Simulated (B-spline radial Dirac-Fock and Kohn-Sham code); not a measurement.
**Th⁶⁺: N7-O45O45 lines in intermediate coupling**

System: the Th⁶⁺ ion, [Xe] 4f14 5d10 6s2 6p4.

Input file task.json (cfg lists n, l and occupation; rrms is the nuclear radius in fm):

```json
{"items": [{
  "Z": 90,
  "q": 6,
  "cfg": [[1, 0, 2], [2, 0, 2], [2, 1, 6], [3, 0, 2], [3, 1, 6], [3, 2, 10], [4, 0, 2], [4, 1, 6], [4, 2, 10], [4, 3, 14], [5, 0, 2], [5, 1, 6], [5, 2, 10], [6, 0, 2], [6, 1, 4]],
  "A": 232,
  "rrms": 5.7848,
  "do": ["binding", "quiet", "double"]
}]}
```

Run with: `python xray_run.py task.json out`

These are calculated numbers from a radial B-spline solver; the model is Dirac-Fock ΔSCF + Breit + QED. The two-hole levels come from diagonalising the Coulomb interaction among the jj configurations; intensities are independent-particle Coulomb rates. Kinetic energies are from the vacuum level. Electron correlation is not included. Open outer shells are spectators and are not coupled to the holes.

```csv
kinetic energy (eV),J,leading jj holes (weight),leading LS term (weight),intensity (%)
49.80,0,O4O4 (0.95),¹S0 (0.63),6.6
55.12,2,O4O4 (0.97),³F2 (0.51),2.4
60.02,4,O4O5 (0.98),¹G4 (0.91),38.0
60.52,1,O4O5 (1.00),³P1 (1.00),3.9
61.44,2,O4O5 (0.97),³P2 (0.51),6.3
63.28,3,O4O5 (1.00),³F3 (1.00),5.6
64.44,0,O5O5 (0.95),³P0 (0.63),7.7
68.06,2,O5O5 (0.99),¹D2 (0.49),14.5
69.89,4,O5O5 (0.98),³F4 (0.91),15.1
```

The strongest line, by its leading LS label ¹G4, lies at 60.02 eV. The mean weight of the leading component is 0.97 in jj and 0.73 in LS coupling, so jj labels describe these levels better.

Run: 81 s of CPU time on 1 thread of Intel(R) Xeon(R) Platinum 8375C CPU @ 2.90GHz (shared host), peak memory 0.62 GiB.
